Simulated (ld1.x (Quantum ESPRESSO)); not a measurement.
## Which change was made? (Np, TM)

ld1.x (Quantum ESPRESSO) 7.5 input, shortened:

```
&input
   title='Np', zed=93., rel=1, dft='PZ', iswitch=3,
   config='[Rn] 5f4 6d1 7s1.5 7p0'
 /
 &inputp
   pseudotype=2, tm=.true., lloc=-1, rcloc=3.25,
   nlcc=.false.
 /
4
7S  1  0   1.50   0.00  2.45  2.45  0.0
7P  2  1   0.00   0.00  3.40  3.40  0.0
6D  3  2   1.00   0.00  4.10  4.10  0.0
5F  4  3   4.00   0.00  1.70  1.70  0.0
 &test
   configts(1)='5f4 6d1 7s1.5 7p0'
 /
```

Cutoffs, loose and tight: the cutoffs (Ry, on a coarse ladder) from which the occupation-weighted sum of valence levels, in a spherical-Bessel basis at the reference potential, stays within 10 and 1 mRy of its value at 400 Ry. They do not see the model core or the augmentation charge, which bear on the density cutoff. Test errors are all-electron minus pseudo excitation energies from the reference, over the configurations 5f4 6d1 7s2 7p0; 5f4 6d1 7s1 7p0; 5f4 6d1 7s0 7p0; 5f4 6d0 7s0 7p0; 5f3 6d2 7s1 7p0; 5f5 6d1 7s0 7p0; 5f4 6d1 7s0 7p2 (two spin-polarised tests are not counted in the largest error); variants that change the core or the reference have their own tests. The largest error is taken over the tests solved by every variant that gives reliable tests at all, those not shown here included: 5f4 6d0 7s0 7p0; 5f4 6d1 7s0 7p0; 5f4 6d1 7s0 7p2; 5f4 6d1 7s1 7p0; 5f5 6d1 7s0 7p0.

The base gives: outcome: generated; cutoff, loose: 90 Ry; cutoff, tight: 110 Ry; bound ghosts: s; largest test error (meV): +369.

Task: After one change the result is: outcome: generated; cutoff, loose: 70 Ry; cutoff, tight: 80 Ry; bound ghosts: none; largest test error (meV): -644. Which change was it?
A. all radii scaled by about 0.95 (s 2.34, p 3.24, d 3.92, f 1.62 bohr); local potential all-electron potential smoothed inside 3.10 bohr (lloc = -1)
B. all radii scaled by about 1.39 (s 3.40, p 4.72, d 5.70, f 2.36 bohr); local potential all-electron potential smoothed inside 4.52 bohr (lloc = -1)
C. all radii scaled by about 0.75 (s 1.84, p 2.56, d 3.10, f 1.28 bohr); local potential all-electron potential smoothed inside 2.46 bohr (lloc = -1)

Result: B. The others give: all radii scaled by about 0.95 (s 2.34, p 3.24, d 3.92, f 1.62 bohr); local potential all-electron potential smoothed inside 3.10 bohr (lloc = -1) → outcome: generated; cutoff, loose: 100 Ry; cutoff, tight: 110 Ry; bound ghosts: s, p; largest test error (meV): +369 | all radii scaled by about 0.75 (s 1.84, p 2.56, d 3.10, f 1.28 bohr); local potential all-electron potential smoothed inside 2.46 bohr (lloc = -1) → outcome: failed: run_pseudo: Errors in PS-KS equation.

Cost: 4 timed runs behind this (1 unconverged or failed) lasted 0.7 to 5.3 s of wall time each, on one thread (processor not recorded).
